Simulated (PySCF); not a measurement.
Radial density of Ds⁹⁷⁺ (darmstadtium, charge +97)

UHF, [Ne] 3s2 3p1, 2P determinant. Calculation: PySCF 2.14, in an even-tempered Gaussian basis (16 s from 41 bohr⁻², ratio 2.5; 10 p from 54 bohr⁻², ratio 2.5; 4 d from 200 bohr⁻², ratio 2.7; 4 f from 300 bohr⁻², ratio 2.7); the non-relativistic Hamiltonian (point nucleus).

```tsv
r (bohr)	4πr²ρ (e/bohr)	4πr²(ρα − ρβ)
0.000207	0.4982	0.0000
0.000349	1.366	0.0000
0.000587	3.668	0.0000
0.000987	9.503	0.0002
0.00166	23.19	0.0013
0.00279	51.15	0.0089
0.00470	95.36	0.0559
0.00790	135.4	0.3095
0.0133	132.7	1.3200
0.0223	124.4	3.4543
0.0376	169.4	2.9362
0.0632	97.92	0.3381
0.106	36.94	10.0153
0.179	12.16	3.4662
0.301	0.1786	0.0337
```

A non-relativistic calculation at this Z misses sizeable relativistic shifts. Spin-orbit coupling, absent here, splits the open shell strongly.
